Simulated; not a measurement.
Reactions of C₂H₆BClOSi (`BC(C=O)[SiH2]Cl`).

Isolated molecules relaxed with PBE0-D4/def2-TZVP; ΔE leaves out vibrations. CCSD(T)/CBS adds triple-zeta CCSD(T) − MP2 to the extrapolated MP2 energy (def2 sets, frozen cores). This one scheme is used for every species. Functionals use def2-TZVPP. Elements past krypton have def2 core potentials. For Br, Ge, Sn outer-core shells are correlated without core-valence functions, which leaves a few kJ/mol of doubt a bond. Scalar relativity is left out up to krypton. Each species was taken in one conformer, which may not be the lowest.

```tsv
reaction	CCSD(T)/CBS(def2) (kcal/mol)
`BC(C=O)[SiH2]Cl` + HBr → `Cl[SiH2]Br` + `BCC=O`	-18.7
`BC(C=O)[SiH2]Cl` + SiH₄ → `BC([SiH3])[SiH2]Cl` + `C=O`	-5.9
`BC(C=O)[SiH2]Cl` + `C[NH][GeH2][Cl]` → `C[N]([SiH2]Cl)[GeH2][Cl]` + `BCC=O`	-13.2
`BC(C=O)[SiH2]Cl` + `[OH][SnH3]` → `Cl[SiH2][O][SnH3]` + `BCC=O`	-28.1
`BC(C=O)[SiH2]Cl` + `C#N` → `N#CC=O` + `BC[SiH2]Cl`	?
```

Task: Fill in the missing values. (Estimate.)

Result: The calculation gave: `BC(C=O)[SiH2]Cl` + `C#N` → `N#CC=O` + `BC[SiH2]Cl`: +4.5 kcal/mol.

Largest T1 diagnostic: 0.016, for `N#CC=O`.

Wall times of runs on species here: PBE0-D4/def2-TZVP vibrational analysis (10 runs), 3.5 s to 2.9 min each. They ran on 2 to 4 threads of various AMD EPYC, Arm Neoverse and Intel Xeon processors (where recorded). Some shared hosts; development build.
